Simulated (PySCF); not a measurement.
A mixed set of molecules.

All values: B3LYP/def2-SVPD (PySCF) at GFN2-xTB geometries, gas phase, one conformer each. Core orbitals are frozen in the response; Δα² is half the sum of the squared differences of the principal polarisabilities.

(1) Rank by mean static polarisability, highest first.
A. `CO[Si@H](Cl)O[SiH2][SiH3]`
B. `O[Si@@H](CCl)O[SiH2][SiH3]`
C. `[SiH3]CO[SiH2]O[SiH2]Cl`
D. `C[P@H](=S)CCC#N`

(2) Rank by HOMO–LUMO gap, highest first.
A. `Cl[Si@@H](OC)O[SiH2][SiH3]`
B. `[SiH3]CO[SiH2]O[SiH2]Cl`
C. `S=[P@H](CCC#N)C`
D. `Cl[Si@]([SiH3])(O[SiH2]O)C`
E. `CO[SiH2]O[SiH2][SiH2]Cl`
F. `CO[Si@]([SiH3])(Cl)O[SiH3]`

(3) Rank by polarisability anisotropy Δα, highest first.
A. `[SiH3:1][CH2:2][O:3][SiH2:4][O:5][SiH2:6][Cl:7]` with Si1–C2–O3–Si4 178°, C2–O3–Si4–O5 178°, O3–Si4–O5–Si6 56°, Si4–O5–Si6–Cl7 77°
B. `[CH3:1][O:2][SiH2:3][O:4][SiH2:5][SiH2:6][Cl:7]` with C1–O2–Si3–O4 -179°, O2–Si3–O4–Si5 4°, Si3–O4–Si5–Si6 -5°, O4–Si5–Si6–Cl7 -178°
C. `[CH3:1][O:2][Si@H:3]([Cl:4])[O:5][SiH2:6][SiH3:7]` with C1–O2–Si3–Cl4 -54°, O2–Si3–O5–Si6 22°, Si3–O5–Si6–Si7 -27°
D. `[CH3:1][O:2][Si@:3]([SiH3:4])([Cl:5])[O:6][SiH3:7]` with C1–O2–Si3–Si4 67°, O2–Si3–O6–Si7 60°
E. `[CH3:1][P@H:2](=[S:3])[CH2:4][CH2:5][C:6]#[N:7]` with C1–P2–C4–C5 -179°, P2–C4–C5–C6 65°
F. `[OH:1][Si@@H:2]([CH2:3][Cl:4])[O:5][SiH2:6][SiH3:7]` with H–O1–Si2–C3 49°, O1–Si2–C3–Cl4 -57°, O1–Si2–O5–Si6 16°, Si2–O5–Si6–Si7 29°

Answers

(1) B (16.77 Å³), A (16.36 Å³), C (16.06 Å³), D (14.45 Å³).

(2) B (8.02 eV), F (7.68 eV), A (7.52 eV), D (7.40 eV), E (6.95 eV), C (6.39 eV).

(3) F (4.90 Å³), B (4.35 Å³), A (3.63 Å³), C (3.04 Å³), E (2.32 Å³), D (1.83 Å³).

All values together:

```tsv
SMILES	formula	μ (D)	HOMO (eV)	LUMO (eV)	α (Å³)	Δα (Å³)	electrons	α per electron (Å³)
[SiH3]CO[SiH2]O[SiH2]Cl	CH9ClO2Si3	2.04	-8.17	-0.15	16.06	3.63	90	0.178
O[Si@@H](CCl)O[SiH2][SiH3]	CH9ClO2Si3	0.69	-7.76	-0.77	16.77	4.90	90	0.186
CO[SiH2]O[SiH2][SiH2]Cl	CH9ClO2Si3	3.22	-7.80	-0.84	16.39	4.35	90	0.182
CO[Si@]([SiH3])(Cl)O[SiH3]	CH9ClO2Si3	1.10	-8.01	-0.33	16.55	1.83	90	0.184
C[Si@]([SiH3])(Cl)O[SiH2]O	CH9ClO2Si3	1.55	-7.82	-0.43	16.48	1.68	90	0.183
CO[Si@H](Cl)O[SiH2][SiH3]	CH9ClO2Si3	1.56	-8.10	-0.58	16.36	3.04	90	0.182
C[P@H](=S)CCC#N	C4H8NPS	5.34	-6.63	-0.24	14.45	2.32	70	0.206
```

Conformers: `[SiH3:1][CH2:2][O:3][SiH2:4][O:5][SiH2:6][Cl:7]` with Si1–C2–O3–Si4 178°, C2–O3–Si4–O5 178°, O3–Si4–O5–Si6 56°, Si4–O5–Si6–Cl7 77°; `[OH:1][Si@@H:2]([CH2:3][Cl:4])[O:5][SiH2:6][SiH3:7]` with H–O1–Si2–C3 49°, O1–Si2–C3–Cl4 -57°, O1–Si2–O5–Si6 16°, Si2–O5–Si6–Si7 29°; `[CH3:1][O:2][SiH2:3][O:4][SiH2:5][SiH2:6][Cl:7]` with C1–O2–Si3–O4 -179°, O2–Si3–O4–Si5 4°, Si3–O4–Si5–Si6 -5°, O4–Si5–Si6–Cl7 -178°; `[CH3:1][O:2][Si@:3]([SiH3:4])([Cl:5])[O:6][SiH3:7]` with C1–O2–Si3–Si4 67°, O2–Si3–O6–Si7 60°; `[CH3:1][Si@:2]([SiH3:3])([Cl:4])[O:5][SiH2:6][OH:7]` with C1–Si2–O5–Si6 154°, Si2–O5–Si6–O7 -14°, O5–Si6–O7–H -41°; `[CH3:1][O:2][Si@H:3]([Cl:4])[O:5][SiH2:6][SiH3:7]` with C1–O2–Si3–Cl4 -54°, O2–Si3–O5–Si6 22°, Si3–O5–Si6–Si7 -27°; `[CH3:1][P@H:2](=[S:3])[CH2:4][CH2:5][C:6]#[N:7]` with C1–P2–C4–C5 -179°, P2–C4–C5–C6 65°.

Task: How closely does the mean polarisability follow the number of electrons in this set?

Result: The correlation coefficient is 0.96; α per electron runs from 0.178 to 0.206 Å³.

Run times: 7 timed runs behind this (TDDFT B3LYP/def2-SVPD; inputs of 15 to 16 atoms) took 53 s to 1.8 min of wall time each (median 77 s), on one thread of various Arm Neoverse and Intel Xeon processors (where recorded). Some hosts were shared with other jobs, which can slow a run.
